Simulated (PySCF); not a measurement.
The PySCF input, for NO⁻ as a closed-shell singlet (an excited state: the ground state is a triplet, as in isoelectronic O₂):
```python
from pyscf import gto, scf, cc

mol = gto.M(
    atom='''
N    -0.00000000   -0.00000000   -0.69049269
O     0.00000000    0.00000000    0.60418110
''',
    basis='aug-cc-pvdz',
    charge=-1,
    verbose=5,
    cart=True,
)

mf = scf.RHF(mol)
mf.kernel()

mycc = cc.CCSD(mf)
mycc.kernel()
et = mycc.ccsd_t()
print('E(CCSD(T)) = %.10f' % (mycc.e_tot + et))
```

**Question.** What does this run give for the coupled-cluster correlation energy (without the perturbative part), nuclear repulsion energy?

**Answer.** 
```json
{
  "coupled-cluster correlation energy (without the perturbative part)": "-0.3978 Eh",
  "nuclear_repulsion_energy": "22.8891 Eh"
}
```
